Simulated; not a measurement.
`NCC([SiH3])S` and `[SiH3]C([SiH3])S` differ in one atom or group.

PBE0-D4/def2-TZVP geometries, multiplicity 1. Each molecule was computed in one conformer, which needn't be the lowest.

| property | `NCC([SiH3])S` |
| --- | --- |
| size of the dipole moment (B3LYP/def2-TZVPP) / D | 1.89 |
| LUMO energy (PBE/def2-TZVPP) / eV | -0.71 |
| size of the dipole moment (PBE/def2-TZVPP) / D | 1.91 |
| LUMO energy (ωB97M-V/def2-TZVPP) / eV | 1.92 |
| HOMO energy (B3LYP/def2-TZVPP) / eV | -6.64 |
| HOMO energy (ωB97M-V/def2-TZVPP) / eV | -9.11 |

(1) Give the same properties after the change, and the shifts. (Estimate.)

## Answers

(1) Computed: 
| property | `[SiH3]C([SiH3])S` | shift |
| --- | --- | --- |
| size of the dipole moment (B3LYP/def2-TZVPP) / D | 0.62 | -1.27 |
| LUMO energy (PBE/def2-TZVPP) / eV | -1.22 | -0.51 |
| size of the dipole moment (PBE/def2-TZVPP) / D | 0.54 | -1.37 |
| LUMO energy (ωB97M-V/def2-TZVPP) / eV | 1.39 | -0.53 |
| HOMO energy (B3LYP/def2-TZVPP) / eV | -6.60 | 0.04 |
| HOMO energy (ωB97M-V/def2-TZVPP) / eV | -9.00 | 0.11 |

With PBE0 the HOMO rises by 0.05 eV and the LUMO falls by 0.53 eV, so the gap narrows by about 0.58 eV. PBE moves the HOMO by -0.04 eV and ωB97M-V by 0.11 eV. Dipoles are sizes alone; their direction can turn.

B3LYP here is the variant with VWN-RPA as its local correlation; programs differ in this.

Positive LUMOs are unbound, so they and the gaps depend on the basis.

Wall-clock times of runs on species here (12 to 14 atoms): PBE0-D4/def2-TZVPP single point (2 runs), 4.2 to 4.5 s each; B97M-V/def2-TZVPP single point, 8 s; wB97M-V/def2-TZVPP single point (2 runs), 10 to 16 s each; PBE0-D4/def2-TZVP relaxation (2 runs), 21 to 62 s each; PBE0-D4/def2-TZVP vibrational analysis, 4.2 min. They ran on 4 threads of Arm Neoverse V1 or Intel Xeon Platinum 8488C. The hosts were shared, so the times are rough. The program was a development build.
